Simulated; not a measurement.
Values are calculated unless marked as measured or tabulated.
Sn IV, configuration [Kr] 4d10 5s1.

Level of theory: Dirac Kohn-Sham, LDA (Slater exchange, Perdew-Wang correlation), spin-unpolarised, spherical densities, point nucleus (a radial shooting solver on a logarithmic mesh with Libxc functionals).

Energy parts (eV):
part                       energy
total                 -167941.104
kinetic                176797.387
electron-nucleus      -406426.994
Hartree                 66015.329
exchange-correlation    -4326.827

Orbitals (lengths in bohr, moments of r in powers of bohr; <r^-3> diverges for s and p1/2; r(max) is where P^2 peaks):
| orbital | occ. | eigenvalue (eV) | r(max) | <r^-3> | <1/r> |
|---|---|---|---|---|---|
| 1s1/2 | 2 | -28991.24 | 0.01879 | - | 53.04 |
| 2s1/2 | 2 | -4401.579 | 0.1063 | - | 12.30 |
| 2p1/2 | 2 | -4115.680 | 0.08180 | - | 12.29 |
| 2p3/2 | 4 | -3885.363 | 0.08633 | 4297 | 11.44 |
| 3s1/2 | 2 | -872.9532 | 0.3081 | - | 4.344 |
| 3p1/2 | 2 | -756.6360 | 0.2943 | - | 4.256 |
| 3p3/2 | 4 | -714.5862 | 0.3046 | 799.4 | 4.049 |
| 3d3/2 | 4 | -508.1979 | 0.2491 | 125.7 | 3.897 |
| 3d5/2 | 6 | -499.5083 | 0.2520 | 117.3 | 3.844 |
| 4s1/2 | 2 | -163.2383 | 0.7452 | - | 1.711 |
| 4p1/2 | 2 | -124.4612 | 0.7708 | - | 1.595 |
| 4p3/2 | 4 | -116.7932 | 0.7958 | 145.7 | 1.527 |
| 4d3/2 | 4 | -55.9072 | 0.8797 | 15.89 | 1.242 |
| 4d5/2 | 6 | -54.8361 | 0.8894 | 14.66 | 1.225 |
| 5s1/2 | 1 | -36.4467 | 1.889 | - | 0.6161 |

The highest occupied level is 5s1/2 at -36.447 eV. For comparison, the ionisation energy in NIST's Atomic Spectra Database is 40.74 eV (measured). In exact Kohn-Sham theory the highest level is minus the ionisation energy, but local and semilocal functionals leave it too shallow, through self-interaction and a potential that decays too fast; potentials with the right tail come closer. Summed over all electrons, <r^2> = 28.06 bohr^2, which gives a Langevin (diamagnetic) susceptibility term of -22.2 x 10^-6 cm^3/mol. The density falls to 0.001 e/bohr^3 at r = 3.31 bohr.

Beside tabulated values, note that spin-unpolarised runs miss the spin-polarisation part of the exchange energy of open shells.

The calculation behind this took 0.11 s (wall time) on one thread (processor not recorded).
